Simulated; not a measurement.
Input:

Input:
```yaml
crystal:
  periodic: [false, false, false]
  atoms:
    - {symbol: C, position_ang: [0.02862427, 0.77403521, -0.04928916]}
    - {symbol: C, position_ang: [-0.73380022, -0.43145510, 0.23926106]}
    - {symbol: C, position_ang: [0.68523912, -0.35673882, -0.07459244]}
    - {symbol: H, position_ang: [0.04451260, 1.84469036, -0.15404392]}
    - {symbol: H, position_ang: [-1.54549687, -0.89019712, -0.32345270]}
    - {symbol: H, position_ang: [1.62060524, -0.86954100, -0.21478018]}
basis:
  gaussian:
    orbitals: def2-TZVP
hamiltonian:
  xc: {name: r2SCAN}
magnetization: {spin_polarized: true, initial_magnetization: 1}
relax: {f_tol: 0.003, max_steps: 100}
```

Predict the final energy.

-115.92489 Eh (r2SCAN/def2-TZVP). The basis has 111 functions.
